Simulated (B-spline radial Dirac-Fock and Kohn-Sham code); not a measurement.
# Pa⁵⁺: L3-M23M23 lines in intermediate coupling

System: protactinium as Pa⁵⁺, 1s2 2s2 2p6 3s2 3p6 3d10 4s2 4p6 4d10 4f14 5s2 5p6 5d10 6s2 6p6.

The run's input, task.json:

```json
{"items": [{
  "Z": 91,
  "q": 5,
  "cfg": [[1, 0, 2], [2, 0, 2], [2, 1, 6], [3, 0, 2], [3, 1, 6], [3, 2, 10], [4, 0, 2], [4, 1, 6], [4, 2, 10], [4, 3, 14], [5, 0, 2], [5, 1, 6], [5, 2, 10], [6, 0, 2], [6, 1, 6]],
  "A": 231,
  "rrms": 5.6995,
  "do": ["binding", "quiet", "double"]
}]}
```

Command: `python xray_run.py task.json out`

These are calculated numbers from a radial finite-basis atomic code; the model is Dirac-Fock ΔSCF + Breit + QED. The two-hole levels come from diagonalising the Coulomb interaction among the jj configurations; intensities are independent-particle Coulomb rates. Kinetic energies are from the vacuum level. The model has no electron correlation.

```csv
kinetic energy (eV),J,leading jj holes (weight),leading LS term (weight),intensity (%)
6533.7,0,M2M2 (1.00),³P0 (0.65),0.0
7375.9,2,M2M3 (1.00),¹D2 (0.68),32.7
7388.2,1,M2M3 (1.00),³P1 (1.00),14.4
8193.8,0,M3M3 (1.00),¹S0 (0.65),12.5
8218.1,2,M3M3 (1.00),³P2 (0.68),40.4
```

The strongest line, by its leading LS label ³P2, lies at 8218.1 eV. The mean weight of the leading component is 1.00 in jj and 0.73 in LS coupling, so jj labels describe these levels better.
